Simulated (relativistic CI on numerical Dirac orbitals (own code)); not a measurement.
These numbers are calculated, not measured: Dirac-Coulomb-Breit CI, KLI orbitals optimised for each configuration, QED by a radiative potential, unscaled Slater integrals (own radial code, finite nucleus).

CI space (outside the closed core [Kr] 4d10): 4f14.5s2.5p6.5d9, 4f14.5s2.5p6.5d8.5f, 4f14.5s2.5p5.5d10, 4f14.5s2.5p6.5d8.6s, 4f14.5s2.5p6.5d8.5g, 4f14.5s.5p6.5d10, 4f14.5s2.5p5.5d9.5f, 4f14.5s2.5p6.5d8.6p, 4f14.5s2.5p6.5d7.5f.6s, 4f14.5s2.5p6.5d7.6s.6p, 4f14.5s2.5p5.5d9.5g, 4f14.5s2.5p6.5d8.6d, 4f14.5s.5p6.5d9.5f, 4f14.5s2.5p5.5d9.6s, 4f14.5s2.5p6.5d7.5f.5g, 4f14.5s2.5p6.5d8.7s, 4f14.5s2.5p6.5d8.6f, 4f14.5s2.5p6.5d8.7p, 4f14.5s2.5p5.5d9.6d, 4f14.5s2.5p6.5d8.7f, 4f14.5s2.5p6.5d8.8p, 4f13.5s2.5p6.5d10, 4f14.5s.5p6.5d8.6s.6p, 4f14.5s2.5p6.5d7.6s2, 4f14.5s2.5p6.5d6.5f.6s2, 4f14.5s2.5p6.5d6.5g.6s2, 4f14.5s2.5p5.5d7.5f.6s2, 4f14.5p6.5d10.6s, 4f14.5p5.5d10.5f.6s. Double excitations out of closed p, d and f shells are left out; levels of such configurations are missing from the list, as are those of other unlisted configurations, and high levels can miss mixing partners.

At this charge energies of transitions that change n are usually good to better than 1 %, and those within a shell (Δn = 0) to a few per cent.

Outline of the computed level scheme of Md XXV. Lowest level of each configuration: 4f14.5s2.5p6.5d9 2D_5/2 at 0.000 eV; 4f14.5s2.5p5.5d10 2P°_3/2 at 144.437 eV; 4f14.5s2.5p6.5d8.5f 4D°_5/2 at 147.570 eV; 4f14.5s2.5p6.5d8.6s 4F_9/2 at 150.526 eV.

Some strong electric-dipole decays among the lowest 45 levels: 4f14.5s2.5p6.5d8.5f 4F°_5/2 → 4f14.5s2.5p6.5d9 2D_5/2 (1.6e+11 s⁻¹); 4f14.5s2.5p6.5d8.5f 4G°_7/2 → 4f14.5s2.5p6.5d9 2D_5/2 (1.4e+11 s⁻¹); 4f14.5s2.5p6.5d8.5f 2P°_3/2 → 4f14.5s2.5p6.5d9 2D_5/2 (8.4e+10 s⁻¹); 4f14.5s2.5p6.5d8.5f 2D°_3/2 → 4f14.5s2.5p6.5d9 2D_5/2 (2.3e+10 s⁻¹); 4f14.5s2.5p6.5d8.5f 4F°_5/2 → 4f14.5s2.5p6.5d9 2D_5/2 (4.9e+09 s⁻¹); 4f14.5s2.5p6.5d8.5f 4H°_7/2 → 4f14.5s2.5p6.5d9 2D_5/2 (4.4e+09 s⁻¹).

LS names give the leading component of a level, which can be under half, so a name can repeat, a term be missing and a line seem to break the LS rules.

The calculation behind this took 8.1 s of wall time on one thread of Intel Xeon 6975P-C (Granite Rapids). The host was shared with other jobs.
